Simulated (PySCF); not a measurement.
**Ionisation energy of Db⁵⁹⁺ by level of theory**

Db⁵⁹⁺ [Kr] 4d10 → Db⁶⁰⁺ [Kr] 4d9 [4d3/2^4 4d5/2^5, M_J = 5/2], as a difference of total energies. Calculation: PySCF 2.14, in an even-tempered Gaussian basis (16 s from 10 bohr⁻², ratio 2.8; 14 p from 13 bohr⁻², ratio 2.8; 9 d from 13 bohr⁻², ratio 2.8; 3 f from 57 bohr⁻², ratio 3); the two-component X2C-1e Hamiltonian. Correlated levels: [Ar] 3d10 frozen; the 88 highest virtual spinors dropped. "Screened" scales the spin-orbit matrix elements by Boettger's factors to mimic the two-electron term; Breit and QED terms are absent.

| method | ionisation energy (eV) |
| --- | --- |
| GHF (spin-free) | 4020.0 |
| GMP2 (spin-free) | 4020.5 |
| GHF (screened spin-orbit) | 3972.9 |
| GMP2 (screened spin-orbit) | 3973.3 |

Breit and QED terms and the two-electron picture change are absent.

The spin-free rows lack the spin-orbit shift.

For comparison: 3975 ± 7 eV (theoretical estimate listed by NIST; NIST Atomic Spectra Database, ionization energies).
